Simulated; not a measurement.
**Ligand exchange: CH4SZn + Ge(SH)2 → CH4S2Zn + GeH(SH)**

Species: CH4SZn `C[S][ZnH]`, singlet; Ge(SH)2, singlet; CH4S2Zn `C[S][Zn][SH]`, singlet; GeH(SH), singlet. The partners trade H for SH: Zn–H and Ge–SH bonds give way to Zn–SH and Ge–H.

Shapes, held fixed at every level: PBE0-D4/def2-TZVP. Flexible molecules stand in one conformer, not always the lowest. Programs: an electronic-structure code. Electronic energies: no zero-point or thermal term.

(1) Estimate ΔE of this reaction.

## Answers

(1) wB97M-V/def2-TZVPP gives ΔE = +11.5 kJ/mol; the levels span -5.9 to +21.1. They disagree on the sign: 6 of 7 are positive. The median of the levels is +14.4. No measured value is set beside it here. Relativity is left out for Ge, Zn. Core time is wall time times threads, on shared x86 and Arm servers, and rough.

```json
{"level": "HF/def2-TZVPP", "kind": "Hartree–Fock", "ΔE (kJ/mol)": "-5.9", "core time (sum over the molecules)": "–"}
{"level": "PBE-D4/def2-TZVPP", "kind": "GGA", "ΔE (kJ/mol)": "+21.1", "core time (sum over the molecules)": "18 s"}
{"level": "r2SCAN-D4/def2-TZVPP", "kind": "meta-GGA", "ΔE (kJ/mol)": "+17.1", "core time (sum over the molecules)": "39 s"}
{"level": "B3LYP-D4/def2-TZVPP", "kind": "global hybrid", "ΔE (kJ/mol)": "+17.3", "core time (sum over the molecules)": "34 s"}
{"level": "PBE0-D4/def2-TZVPP", "kind": "global hybrid", "ΔE (kJ/mol)": "+14.4", "core time (sum over the molecules)": "24 s"}
{"level": "wB97X-V/def2-TZVPP", "kind": "range-separated hybrid", "ΔE (kJ/mol)": "+9.1", "core time (sum over the molecules)": "59 s"}
{"level": "wB97M-V/def2-TZVPP", "kind": "range-separated hybrid", "ΔE (kJ/mol)": "+11.5", "core time (sum over the molecules)": "86 s"}
```

Timing: 24 timed runs behind this (inputs of 4 to 8 atoms) needed 1.1 to 95 s of wall time each (median 4.1 s), on 2 to 4 threads of AMD EPYC 7R13 or Arm Neoverse V2 (where recorded), plus one NVIDIA H100 GPU for one of the runs. Among them: PBE-D4/def2-TZVPP single point (3 runs), 1.1 to 2.1 s each on 2 to 4 threads; PBE0-D4/def2-TZVP vibrational analysis (3 runs), 21 to 87 s each on 2 to 4 threads. Each time covers all that its run computed. Some hosts and some GPUs were shared, so the times are rough. The program was a development build.
